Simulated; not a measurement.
A structure relaxed at B3LYP-D4/def2-SVP, charge 0, singlet:

```
atom   x (Å)   y (Å)   z (Å)
  C1   0.756   0.132   0.239
  C2  -0.731  -0.032  -0.120
  C3  -1.640   0.852   0.737
 Cl4   2.542  -2.988  -0.282
 Cl5   2.667  -0.383  -2.802
 Ga6   1.932  -0.996  -0.862
  H7   1.079   1.177   0.098
  H8   0.937  -0.133   1.293
  H9  -1.031  -1.088   0.001
 H10  -0.888   0.209  -1.186
 H11  -1.391   1.919   0.609
 H12  -2.699   0.719   0.466
 H13  -1.533   0.612   1.808
```

Give its formula, name or SMILES.

GaCl2(nPr) (C₃H₇Cl₂Ga).

Summarise the bond lengths by kind (pairs closer than 1.2 times the sum of covalent radii, bridged metal pairs left out).

2 × C–C 1.53 to 1.54 Å; 2 × Cl–Ga 2.16 Å; 1 × C–Ga 1.97 Å; 7 × C–H 1.10 Å.

The B3LYP-D4/def2-SVP relaxation behind this (13 atoms in its input) took 13 s (wall time) on 4 threads of Arm Neoverse V1. The host was shared, and the program was a development build.
